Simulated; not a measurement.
Cost and result up the ladder for the cluster Ge₅C (6 atoms). Charge 0, multiplicity 1. Geometry: PBE-D4/def2-SVP.

```
atom   x (Å)   y (Å)   z (Å)
 Ge1   1.697  -1.901  -0.643
 Ge2  -1.685   1.614   1.814
 Ge3  -1.469  -0.631   0.768
 Ge4   1.186   0.278  -1.837
 Ge5   0.010   1.385   0.109
  C6   0.261  -0.746  -0.210
```

The program on 4 threads of Intel Xeon 6975P-C on a shared host. Times are rough, and most runs start from the orbitals of an earlier one. No level here is sound enough to serve as a yardstick. Binding counts from free atoms at the same level (Ge triplet, C triplet; other spins of the atoms weren't run), without zero-point energy or a counterpoise term.

B3LYP takes the VWN-RPA correlation. Correlated methods freeze 46 core orbitals; core or outer-core shells of Ge are correlated, in sets that lack core-valence functions. The rows differ in basis, and correlated rows in double-zeta sets carry the largest basis error. Another isomer (singlet) lies 1.92 eV lower at PBE0-D4/def2-TZVP; other spin states weren't run for this one.

Correlated methods converge slowly with the basis, most of all in double-zeta sets.

| level | functions | binding energy per atom (eV) | remarks |
| --- | --- | --- | --- |
| r2SCAN-D4/def2-TZVP | 271 | 3.27 | restricted SCF unstable in HF |
| PBE0-D4/def2-TZVP | 271 | 3.21 | restricted SCF unstable in HF |
| B3LYP-D4/def2-TZVP | 271 | 3.11 | restricted SCF unstable in HF |
| PBE-D4/def2-TZVP (with forces) | 271 | 3.42 | restricted SCF unstable in HF |
| CCSD(T)/def2-SVP | 174 | 2.81 | restricted SCF unstable |
| r2SCAN0-D4/def2-TZVP | 271 | 3.09 | restricted SCF unstable in HF |

Problem. Estimate how long each takes.

Solution. PBE-D4/def2-TZVP (with forces) 2.9 s; r2SCAN-D4/def2-TZVP 5.5 s; B3LYP-D4/def2-TZVP 7 s; PBE0-D4/def2-TZVP 7.5 s; r2SCAN0-D4/def2-TZVP 10 s; CCSD(T)/def2-SVP 40 s. On shared hardware such times vary by a factor of up to 3.
